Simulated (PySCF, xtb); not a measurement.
Ga(F)2(vinyl) (C₂H₃F₂Ga), SMILES C=[CH][Ga]([F])[F]. One conformer was computed; it need not be the lowest.

Harmonic wavenumbers (cm⁻¹) from xtb with GFN2-xTB at its own minimum, in rising order: 62, 85, 120, 133, 267, 416, 462, 466, 503, 900, 944, 998, 1156, 1359, 1637, 3027, 3045, 3070.

Question: What does B3LYP-D3(BJ)/def2-SVP run with PySCF 2.14.0 give at its own minimum? (An estimate is asked for; the answer gives what the named calculation found.)

Answer: 81, 91, 187, 200, 304, 488, 580, 703, 723, 1001, 1013, 1038, 1257, 1415, 1650, 3115, 3163, 3210. Paired by order, the mean absolute difference is 87 cm⁻¹ and the zero-point energies are 26.7 and 28.9 kcal/mol.
